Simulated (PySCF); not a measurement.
Ligands exchanged one at a time, Sn OCH3-C2H5. All species are isolated molecules in the gas phase. One relaxed conformer stands for each flexible species; it need not be the lowest. Strings in code marks are SMILES.

Method: PBE0-D4/def2-TZVP // PBE0-D4/def2-SVP (PySCF 2.14.0). Delta-SCF ions had no search for a lower state. Excitations are Tamm–Dancoff values on a coarser integration grid. The basis has no diffuse functions, so Rydberg states are missing or too high.

| species | S1–T1 gap (TDA) (eV) | brightest of the four lowest singlets (TDA) (eV) | LUMO (eV) | vertical ionisation energy (Delta-SCF) (eV) | S1 excitation (TDA) (eV) | S1 oscillator strength |
|---|---|---|---|---|---|---|
| 0 of 4 OCH3 replaced by C2H5 | (withheld) | 5.08 | -1.65 | 9.58 | 4.80 | 0.000 |
| 1 of 4 OCH3 replaced by C2H5 (`C[CH2][Sn]([O]C)([O]C)[O]C`) | (withheld) | 6.08 | (withheld) | 9.10 | 5.37 | 0.007 |
| 2 of 4 OCH3 replaced by C2H5 (`C[CH2][Sn]([CH2]C)([O]C)[O]C`) | 0.55 | 6.38 | (withheld) | 8.76 | 5.84 | 0.026 |
| 4 of 4 OCH3 replaced by C2H5 | – | 6.59 | – | 8.58 | 6.59 | (withheld) |

Question: Some entries are withheld; supply them.

Answer: 
- 0 of 4 OCH3 replaced by C2H5, S1–T1 gap (TDA) (eV): 0.39
- 1 of 4 OCH3 replaced by C2H5 (`C[CH2][Sn]([O]C)([O]C)[O]C`), S1–T1 gap (TDA) (eV): 0.51
- 1 of 4 OCH3 replaced by C2H5 (`C[CH2][Sn]([O]C)([O]C)[O]C`), LUMO (eV): -0.76
- 2 of 4 OCH3 replaced by C2H5 (`C[CH2][Sn]([CH2]C)([O]C)[O]C`), LUMO (eV): -0.06
- 4 of 4 OCH3 replaced by C2H5, S1 oscillator strength: 0.057
